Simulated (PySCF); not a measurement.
# GaBH4O5

The system: GaBH4O5, a molecule; neutral, singlet. The structure, one conformer, was relaxed in the gas phase by PBE0-D3(BJ)/def2-SVP. No frequency run checks that it is a minimum.

SMILES: OB(O)[O][Ga]([OH])[OH]

Coordinates in Å:
```
O1     -1.111    0.052    2.260
Ga2    -0.141    0.628    0.884
O3      1.396    1.457    1.213
O4     -0.924    0.816   -0.782
B5     -0.305   -0.178   -1.422
O6     -0.379   -0.443   -2.748
O7      0.462   -0.964   -0.502
H8     -2.012   -0.190    2.025
H9      1.539    1.593    2.155
H10     0.051   -1.254   -3.027
H11     1.269   -1.414   -0.768
```

Shieldings: GIAO PBE0/pcSseg-1. Shifts are against computed references at the same level: H TMS (σ 31.27 ppm). Core levels by delta-SCF with SCAN, pcX-2 on the ionised atom and pcseg-1 elsewhere, spin-free X2C; from the vacuum level, for chosen atoms.

Question: Give the NMR and core-level values of the distinct atoms.

Answer: 
| atoms | bonded to | σ (ppm) | δ (ppm) | core level (eV) |
| --- | --- | --- | --- | --- |
| O1 | 1 Ga + 1 H | 310.0 | - | 1s 537.86 |
| Ga2 | 3 O | 1546.6 | - | - |
| O3 | 1 Ga + 1 H | 318.7 | - | 1s 537.92 |
| O4 | 1 B + 1 Ga | 200.8 | - | 1s 537.65 |
| B5 | 3 O | 82.5 | - | 1s 198.68 |
| O6 | 1 B + 1 H | 253.1 | - | 1s 539.69 |
| O7 | 1 B + 1 H | 245.4 | - | - |
| H8 | 1 O | 30.19 | 1.08 | - |
| H9 | 1 O | 30.31 | 0.96 | - |
| H10 | 1 O | 28.60 | 2.66 | - |
| H11 | 1 O | 28.43 | 2.84 | - |

Values are those of this one static structure; atoms that internal rotation interchanges would show their mean in an NMR spectrum.

Question: Which of O1, O3, O4, O6 holds its core electrons tightest, and by how much against the loosest?

Answer: O6 (bonded to 1 B + 1 H), by 2.04 eV over O4 (bonded to 1 B + 1 Ga).

Question: By CAM-B3LYP/def2-SVPD (TDDFT singlets, Tamm-Dancoff triplets, ionisation by delta-SCF), where does absorption start, and what does vertical ionisation take?

Answer: The lowest singlet lies at 6.72 eV (f 0.004), the strongest of the first 6 at 7.16 eV (f 0.075), the lowest triplet at 6.33 eV; vertical ionisation takes 11.30 eV.

Shieldings and excitations lack spin-orbit coupling, which matters at and next to atoms heavier than Zn.

Cost: 3 timed runs behind this (inputs of 11 atoms) took 16 s to 5.4 min of wall time each, on one thread of Arm Neoverse V2. Among them: PBE0/pcSseg-1 NMR shielding, 16 s; TDDFT CAM-B3LYP/def2-SVPD, 5.4 min. The times give a sense of scale, and aren't a controlled comparison. The hosts were shared with other jobs, which can slow a run.
